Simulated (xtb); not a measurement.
Input for xtb:
```
$ xtb mol.xyz --gfn 2 --chrg -1 --uhf 1 --json

# file mol.xyz
8

C     -0.75270000     0.10480000    -0.01340000
C      0.75270000    -0.10480000     0.01340000
H     -1.21990000    -0.55900000    -0.73750000
H     -0.99280000     1.13000000    -0.28650000
H     -1.18600000    -0.09780000     0.96360000
H      0.99280000    -1.13000000     0.28650000
H      1.21990000     0.55900000     0.73750000
H      1.18600000     0.09780000    -0.96360000
```

### Question
What does this run give for the total energy, partial charges in atom order?

### Answer

Ethane doesn't bind the extra electron: its orbital lies at +10.7 eV, and only the method's small basis keeps it on the molecule. The energy and charges are what the run prints, not those of a stable anion.

```json
{
 "total_energy": "-192.3331 eV",
 "partial_charges_in_atom_order": "C1 -0.15, C2 -0.15, H3 -0.12, H4 -0.12, H5 -0.12, H6 -0.12, H7 -0.12, H8 -0.12"
}
```
